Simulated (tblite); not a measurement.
Compound: C₈H₁₁BrO.
Bonds: C1–C2 (double), C2–C3, C3–C4, C4–O5 (double), C4–Br6, C3–C7, C7–C8, C8–C9, C9–C10, C3–C10. Hydrogens: H11, H12 on C1; H13 on C2; H14, H15 on C7; H16, H17 on C8; H18, H19 on C9; H20, H21 on C10.

Computed with GFN2-xTB (tblite), gas phase: L-BFGS steps from a force-field or distance-geometry start until the largest atomic force falls under 0.01 eV/Å.

Step 0: E = -839.4893 eV
```
atom  x, y, z in Å  |  force x, y, z in eV/Å
C1      2.6605   -0.6188    0.1839   -1.046   0.654   0.690
C2      1.6715   -0.0053    0.8495    2.514  -0.513   0.961
C3      0.3400    0.1863    0.2953    0.291  -0.354   0.045
C4      0.1175    1.6364    0.0329   -1.096   1.004   0.855
O5     -0.7282    2.3206    0.5312    0.743  -0.183  -0.247
Br6     1.3294    2.4724   -1.1964    0.372   0.019  -0.310
C7      0.0748   -0.5813   -0.9766   -1.180  -0.610  -0.640
C8     -1.3844   -0.1588   -1.1819   -0.193  -0.819  -0.104
C9     -1.9622   -0.1993    0.2312   -1.579   0.307   0.205
C10    -0.7887   -0.3166    1.1687   -0.126  -0.718   1.032
H11     3.6177   -0.7319    0.6613    0.031  -0.168  -0.359
H12     2.4340   -0.9715   -0.8079    0.629  -0.144   0.095
H13     1.8906    0.3499    1.8818   -0.440  -0.131  -0.813
H14     0.0431   -1.6818   -0.8170    0.623   0.700  -0.051
H15     0.6819   -0.2937   -1.8200    0.257  -0.094  -0.194
H16    -1.9373   -0.8695   -1.8224    0.276   0.805  -0.119
H17    -1.3731    0.8787   -1.5015   -0.429  -0.176  -0.709
H18    -2.4581    0.7671    0.4402   -0.232  -0.622  -0.104
H19    -2.6800   -1.0351    0.3541    0.275   0.571   0.016
H20    -0.9164    0.2726    2.0979    0.100  -0.462  -0.425
H21    -0.6416   -1.4034    1.3953    0.210   0.934   0.177
```

Step 1: E = -839.6623 eV
```
atom  x, y, z in Å  |  force x, y, z in eV/Å
C1      2.6455   -0.6095    0.1938    1.253  -0.641  -0.524
C2      1.7075   -0.0126    0.8632   -0.751   0.533   0.825
C3      0.3442    0.1812    0.2959    0.439  -0.228   0.268
C4      0.1019    1.6508    0.0451    1.053  -1.168  -0.266
O5     -0.7176    2.3180    0.5276   -1.254   1.416   0.920
Br6     1.3348    2.4727   -1.2008    0.371   0.040  -0.320
C7      0.0580   -0.5900   -0.9857   -0.381   0.070  -0.319
C8     -1.3871   -0.1705   -1.1834   -0.354   0.026   0.166
C9     -1.9848   -0.1949    0.2342   -0.183  -0.025   0.146
C10    -0.7905   -0.3269    1.1834   -0.233  -0.046  -0.067
H11     3.6182   -0.7343    0.6562   -0.101  -0.149  -0.431
H12     2.4430   -0.9735   -0.8065    0.514  -0.018   0.295
H13     1.8843    0.3480    1.8702   -0.147   0.078  -0.057
H14     0.0520   -1.6718   -0.8178    0.526   0.208  -0.026
H15     0.6856   -0.2951   -1.8228    0.028  -0.158  -0.038
H16    -1.9334   -0.8580   -1.8241   -0.012   0.408  -0.359
H17    -1.3792    0.8762   -1.5117   -0.392  -0.449  -0.569
H18    -2.4615    0.7582    0.4388   -0.480  -0.131  -0.001
H19    -2.6760   -1.0270    0.3543   -0.143   0.178   0.080
H20    -0.9150    0.2660    2.0918    0.045  -0.254  -0.028
H21    -0.6386   -1.3900    1.3979    0.203   0.308   0.305
```

Step 2: E = -839.7363 eV
```
atom  x, y, z in Å  |  force x, y, z in eV/Å
C1      2.6553   -0.6138    0.1912    0.277  -0.034   0.146
C2      1.7129   -0.0089    0.8795   -0.284  -0.258  -0.624
C3      0.3516    0.1762    0.2996    0.015  -0.179   0.200
C4      0.1088    1.6419    0.0469   -0.695   0.573   0.680
O5     -0.7291    2.3350    0.5379    0.744  -0.314  -0.247
Br6     1.3417    2.4733   -1.2068    0.187  -0.067  -0.137
C7      0.0460   -0.5928   -0.9936    0.138   0.353  -0.018
C8     -1.3928   -0.1751   -1.1819   -0.357   0.341   0.227
C9     -1.9966   -0.1934    0.2373    0.423  -0.107   0.051
C10    -0.7943   -0.3318    1.1888   -0.197   0.307  -0.508
H11     3.6171   -0.7373    0.6485    0.261  -0.190  -0.259
H12     2.4533   -0.9746   -0.8022    0.406  -0.068   0.104
H13     1.8798    0.3482    1.8646    0.019   0.296   0.615
H14     0.0625   -1.6649   -0.8184    0.431  -0.055  -0.019
H15     0.6875   -0.2977   -1.8245   -0.091  -0.148  -0.001
H16    -1.9319   -0.8480   -1.8294   -0.185   0.157  -0.453
H17    -1.3868    0.8694   -1.5232   -0.363  -0.438  -0.454
H18    -2.4690    0.7528    0.4381   -0.553   0.113   0.057
H19    -2.6762   -1.0212    0.3555   -0.368  -0.087   0.120
H20    -0.9138    0.2600    2.0889    0.003  -0.102   0.171
H21    -0.6348   -1.3805    1.4028    0.188  -0.094   0.349
```

**Question.** Estimate the geometry and energy of step 3. (The exact step hangs on the optimiser's Hessian estimate; all steps are aligned on step 2, rigid shifts and turns removed.)

**Answer.** E = -839.7950 eV, largest force 0.662 eV/Å
```
atom  x, y, z in Å  |  force x, y, z in eV/Å
C1      2.6639   -0.6165    0.1916   -0.303   0.228   0.321
C2      1.7104   -0.0103    0.8783    0.254  -0.388  -0.473
C3      0.3550    0.1717    0.3039   -0.246   0.059  -0.055
C4      0.1033    1.6448    0.0561   -0.125   0.130   0.335
O5     -0.7250    2.3387    0.5395    0.298   0.003   0.017
Br6     1.3472    2.4727   -1.2111    0.133  -0.095  -0.082
C7      0.0430   -0.5891   -0.9972    0.148   0.258   0.163
C8     -1.4000   -0.1723   -1.1782   -0.201   0.085   0.027
C9     -1.9956   -0.1943    0.2392    0.098   0.015   0.012
C10    -0.7985   -0.3296    1.1840   -0.002   0.139  -0.214
H11     3.6200   -0.7410    0.6417    0.478  -0.187  -0.105
H12     2.4631   -0.9760   -0.7989    0.360  -0.105  -0.010
H13     1.8782    0.3523    1.8705   -0.013   0.183   0.336
H14     0.0726   -1.6628   -0.8189    0.351   0.002  -0.041
H15     0.6870   -0.3007   -1.8251   -0.082  -0.072  -0.056
H16    -1.9338   -0.8417   -1.8377   -0.173   0.138  -0.340
H17    -1.3948    0.8607   -1.5341   -0.348  -0.216  -0.412
H18    -2.4796    0.7521    0.4386   -0.448   0.003   0.048
H19    -2.6813   -1.0201    0.3575   -0.295  -0.066   0.113
H20    -0.9133    0.2562    2.0901   -0.015  -0.069   0.133
H21    -0.6306   -1.3778    1.4096    0.128  -0.045   0.283
```

The energy changes by -0.0587 eV. The first-order estimate −F·Δx gives -0.0761 eV and the mean of the old and new forces, exact on a quadratic surface, -0.0586 eV. The step makes an angle of 37° with the force vector and moves no atom by more than 0.016 Å.
